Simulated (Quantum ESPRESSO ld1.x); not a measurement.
Values are calculated unless marked as measured or tabulated.
All-electron atom: the uranium ion U41+ in [Kr] 4d10 4f5. Level of theory: scalar-relativistic Kohn-Sham, LDA (Slater exchange, Perdew-Zunger correlation), spin-polarised, spherical densities, point nucleus; open shells are filled with parallel spins first (ld1.x of Quantum ESPRESSO 7.5).

Unscreened Slater integrals over Kohn-Sham orbitals (hartree). They are taken over the spin-up orbitals. Empty in this configuration: 5p, 5s.

\begin{tabular}{lr}
integral & value \\ \hline
F0(5p,5p) & 1.5219 \\
F2(5p,5p) & 0.80778 \\
F0(5p,5s) & 1.5663 \\
G1(5p,5s) & 1.0441 \\
F0(5p,4f) & 1.8518 \\
F2(5p,4f) & 0.63227 \\
G2(5p,4f) & 0.17950 \\
G4(5p,4f) & 0.17492 \\
F0(5p,4d) & 1.8297 \\
F2(5p,4d) & 0.65897 \\
G1(5p,4d) & 0.18576 \\
G3(5p,4d) & 0.19198 \\
F0(5s,5s) & 1.6175 \\
F0(5s,4f) & 1.9400 \\
G3(5s,4f) & 0.20827 \\
F0(5s,4d) & 1.9152 \\
G2(5s,4d) & 0.22865 \\
F0(4f,4f) & 2.9374 \\
F2(4f,4f) & 1.5683 \\
F4(4f,4f) & 1.0267 \\
F6(4f,4f) & 0.75228 \\
F0(4f,4d) & 2.8005 \\
F2(4f,4d) & 1.3966 \\
F4(4f,4d) & 0.90717 \\
G1(4f,4d) & 1.4351 \\
G3(4f,4d) & 0.98989 \\
G5(4f,4d) & 0.72728 \\
F0(4d,4d) & 2.7276 \\
F2(4d,4d) & 1.3900 \\
F4(4d,4d) & 0.94483 \\
\end{tabular}

Derived for the open shells (J is the average intra-shell exchange parameter used in DFT+U). 4f: F4/F2 = 0.655, F6/F2 = 0.480, J = (286 F2 + 195 F4 + 250 F6)/6435 = 0.1300 hartree.

Timing: the calculation behind this took 0.97 s of wall time on one thread (processor not recorded).
